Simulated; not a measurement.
Reaction (redistribution): `[SiH3][CH2][ZnH]` + `C[BH][GeH2][Cl]` → `C[BH][ZnH]` + `[SiH3][CH2][GeH2][Cl]`

Calculated with an electronic-structure code (gas phase, PBE0-D4/def2-TZVP geometries, no zero-point term in ΔE). CBS: MP2 limit from def2 TZ/QZ plus the TZ coupled-cluster correction, frozen cores. Functionals use def2-TZVPP. B3LYP here is the variant with VWN-RPA as its local correlation; programs differ in this. For Ge outer-core shells are correlated without core-valence functions, which leaves a few kJ/mol of doubt a bond. Scalar relativity is left out up to krypton. Each species was taken in one conformer, which may not be the lowest.

`[SiH3][CH2][ZnH]`:

Cartesian coordinates in Å:
```
Si 0.451 -0.919 -0.724
C 0.136 0.105 0.795
Zn -1.019 1.637 0.475
H -0.830 -1.443 -1.278
H 1.340 -2.090 -0.474
H 1.089 -0.094 -1.790
H 1.088 0.470 1.196
H -0.325 -0.518 1.569
H -1.932 2.853 0.230
```

`C[BH][GeH2][Cl]`:

Cartesian coordinates in Å:
```
C -0.451 -0.330 1.468
B -0.530 0.588 0.233
Ge 0.499 0.178 -1.509
Cl 1.519 -1.736 -1.308
H 0.388 0.106 2.042
H -1.317 -0.280 2.132
H -0.169 -1.365 1.269
H -1.142 1.618 0.265
H 1.607 1.193 -1.844
H -0.404 0.028 -2.749
```

`C[BH][ZnH]`:

```xyz
8

C    -0.489   -0.211   -1.072
B     0.302   -0.490    0.239
Zn    0.765    0.922    1.706
H    -0.552    0.824   -1.410
H    -0.227   -0.864   -1.910
H    -1.517   -0.509   -0.791
H     0.598   -1.643    0.430
H     1.120    1.972    2.807
```

`[SiH3][CH2][GeH2][Cl]`:

Cartesian coordinates in Å:
```
Si 0.833 -1.152 -0.764
C 0.577 0.120 0.591
Ge -1.152 1.007 0.558
Cl -1.466 1.784 -1.437
H 0.997 -0.490 -2.081
H 2.049 -1.958 -0.476
H -0.338 -2.068 -0.821
H 0.664 -0.369 1.567
H 1.357 0.884 0.537
H -2.302 0.025 0.825
H -1.219 2.218 1.501
```

| level | ΔE (kJ/mol) | difference from CCSD(T)/CBS |
| --- | --- | --- |
| PBE-D4 | 32.0 | 3.0 |
| r2SCAN-D4 | 33.6 | 4.6 |
| PBE0-D4 | 30.8 | 1.8 |
| ωB97X-V | 27.9 | -1.1 |
| ωB97M-V | 27.1 | -1.9 |
| B2PLYP | 30.4 | 1.4 |
| B3LYP | 31.0 | 2.0 |
| CCSD/def2-TZVPP | 27.8 | -1.2 |
| CCSD(T)/def2-TZVPP | 28.2 | -0.8 |
| SCS-MP2/def2-QZVPP | 27.9 | -1.1 |
| CCSD(T)/CBS | 29.0 | 0 |

Largest T1 diagnostic among the species: 0.014.

In def2-TZVPP, CCSD(T) changes the Hartree–Fock value by +3.2 kJ/mol (the triples alone add +0.4 kJ/mol) and MP2 by +5.1 kJ/mol.

CCSD(T)/CBS has its own doubt, a few kJ/mol and more with outer-core shells, so smaller differences from it don't rank the levels.

Wall times of runs on species here (8 to 11 atoms): PBE-D4/def2-TZVPP single point (4 runs), 1.6 to 3.2 s each on 2 to 4 threads; r2SCAN-D4/def2-TZVPP single point (4 runs), 2.7 to 6.5 s each on 2 to 4 threads; wB97X-V/def2-TZVPP single point (4 runs), 4.3 to 11 s each on 2 to 4 threads; wB97M-V/def2-TZVPP single point (4 runs), 6 to 16 s each on 2 to 4 threads; PBE0-D4/def2-TZVP relaxation (4 runs), 11 to 69 s each on 2 to 4 threads; CCSD(T)/def2-TZVPP single point (2 runs), 1.9 to 3.8 min each on 4 threads. They ran on various Arm Neoverse and Intel Xeon processors. The hosts were shared, and the program was a development build.
